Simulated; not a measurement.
A set of 12 reactions (hydrogenolysis), with CCSD(T)/CBS values in kJ/mol:

| reaction | ΔE |
| --- | --- |
| `CO[SiH2]S` + H₂ → `[SiH3]S` + CH₃OH | 77.6 |
| `NC1=C[SiH2]1` + H₂ → `C1=C[SiH2]1` + NH₃ | -50.6 |
| `O[SiH2]C(O)O` + H₂ → `OC[SiH2]O` + H₂O | -71.6 |
| `C[Si](F)(Cl)[O][AlH2]` + H₂ → `C[SiH](F)[O][AlH2]` + HCl | 95.9 |
| `BBB[SeH]` + H₂ → `B[SeH]` + `BB` | -9.6 |
| `[CH3][AlH][B](C)F` + H₂ → `CBF` + `[CH3][AlH2]` | -62.3 |
| `CC(=N)BO` + H₂ → `N=CBO` + CH₄ | -58.0 |
| `C=C[SiH2]N[SiH2]O` + H₂ → `O[SiH2]N[SiH3]` + `C=C` | -13.7 |
| `B/C=C/CC` + H₂ → `B/C=C/C` + CH₄ | -68.3 |
| `B[SiH](C)Cl` + H₂ → `B[SiH2]Cl` + CH₄ | -21.1 |
| `[OH][SnH]([F])[CH2]Cl` + H₂ → `[OH][SnH2][F]` + `CCl` | -34.5 |
| `FC[B](Cl)[GaH2]` + H₂ → `Cl[BH][GaH2]` + `CF` | -8.2 |

Program: an electronic-structure code. Geometries: PBE0-D4/def2-TZVP. ΔE: electronic, gas phase. CCSD(T)/CBS adds triple-zeta CCSD(T) − MP2 to the extrapolated MP2 energy (def2 sets, frozen cores). This one scheme is used for every species. Double bonds are as drawn, so ΔE can hold a change between cis and trans. Functionals use def2-TZVPP. B3LYP here is the variant with VWN-RPA as its local correlation; programs differ in this. Elements past krypton have def2 core potentials. For Ga, Se, Sn outer-core shells are correlated without core-valence functions, which leaves a few kJ/mol of doubt a bond. Scalar relativity is left out up to krypton. One conformer a species, not always the lowest.

Problem. Give the mean, mean absolute and largest difference (level minus CCSD(T)/CBS, kJ/mol) for: PBE-D4, r2SCAN-D4, PBE0-D4, B3LYP-D4, ωB97X-V, ωB97M-V, PBE, PBE0, B3LYP, CCSD(T)/def2-TZVPP, HF/def2-QZVPP, SCS-MP2/def2-QZVPP, MP2/CBS(def2), CCSD/CBS(def2). (Best estimate.)

Solution. Computed: 
| level | mean | mean absolute | largest |
| --- | --- | --- | --- |
| PBE-D4 | 6.2 | 7.7 | 23.8 |
| r2SCAN-D4 | 4.9 | 6.2 | 18.1 |
| PBE0-D4 | 1.6 | 4.8 | 16.9 |
| B3LYP-D4 | 0.8 | 3.7 | 14.0 |
| ωB97X-V | -0.6 | 3.9 | -9.9 |
| ωB97M-V | 0.2 | 3.2 | 7.7 |
| PBE | 0.3 | 7.7 | 19.5 |
| PBE0 | -3.7 | 6.7 | -15.1 |
| B3LYP | -8.6 | 10.1 | -19.5 |
| CCSD(T)/def2-TZVPP | -1.8 | 2.5 | -5.4 |
| HF/def2-QZVPP | -22.3 | 22.3 | -40.6 |
| SCS-MP2/def2-QZVPP | -1.8 | 2.5 | -7.6 |
| MP2/CBS(def2) | 4.6 | 5.2 | 9.1 |
| CCSD/CBS(def2) | -4.6 | 4.6 | -6.8 |

The largest T1 diagnostic in the set is 0.014, for `N=CBO` (customary mark 0.02).

CCSD(T)/CBS is a level of theory with its own doubt, and the functionals carry their triple-zeta basis error, so these figures describe this set and don't rank the functionals.

Wall times of runs on species here (2 to 15 atoms): PBE-D4/def2-TZVPP single point (35 runs), 0.1 to 8 s each on 2 to 4 threads, plus one NVIDIA H100 GPU for one of the runs; B97M-V/def2-TZVPP single point (27 runs), 0.15 to 14 s each on 2 to 4 threads; CCSD(T)/def2-QZVPP single point (13 runs), 0.15 s to 6.2 min each on 2 threads, plus one NVIDIA H100 GPU for 3 of the runs; PBE0-D4/def2-TZVP vibrational analysis (27 runs), 0.15 s to 5.1 min each on 2 to 4 threads, plus one NVIDIA H100 GPU for one of the runs. They ran on various AMD EPYC, Arm Neoverse and Intel Xeon processors (where recorded). Some hosts and some GPUs were shared, and the program was a development build.
